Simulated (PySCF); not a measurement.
Precursor series Ti OCH3-SH. All species are isolated molecules in the gas phase. One relaxed conformer stands for each flexible species; it need not be the lowest.

Computed with TPSSh-D3(BJ)/def2-TZVP // BP86-D3(BJ)/def2-SVP run with PySCF. All candidates: neutral, multiplicity 1. 

```json
{
 "HOMO–LUMO gap": "3.93 eV",
 "HOMO": "-6.33 eV",
 "LUMO": "-2.40 eV"
}
```

Question: Which member has these values?
A. [Ti(OCH3)4]
B. [Ti(OCH3)2(SH)2]
C. [Ti(OCH3)(SH)3]
D. [Ti(SH)4]

Answer: B, [Ti(OCH3)2(SH)2]. The others give [Ti(SH)4]: 3.76 eV, -7.28 eV, -3.52 eV; [Ti(OCH3)4]: 5.37 eV, -6.71 eV, -1.35 eV; [Ti(OCH3)(SH)3]: 3.75 eV, -6.81 eV, -3.06 eV
